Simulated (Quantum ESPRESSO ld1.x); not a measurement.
Species: Cf+. Configuration: [Rn] 5f10 7s1. All-electron calculation, Dirac Kohn-Sham, rPW86 exchange with PBE correlation, spin-unpolarised, spherical densities, point nucleus; open shells fill j = l - 1/2 first. Program: ld1.x of Quantum ESPRESSO 7.5.

X-ray form factor f0, the Fourier transform of the density (f0(0) = 97):

sin(theta)/lambda (1/angstrom),f0 (electrons)
0.05,95.769
0.1,92.542
0.15,88.211
0.2,83.448
0.25,78.641
0.3,74.024
0.4,65.816
0.5,59.073
0.6,53.517
0.8,44.846
1,38.355
1.25,32.117
1.5,27.096
2,19.677

Time and hardware: the calculation behind this took 1.1 s (wall time) on one thread (processor not recorded).
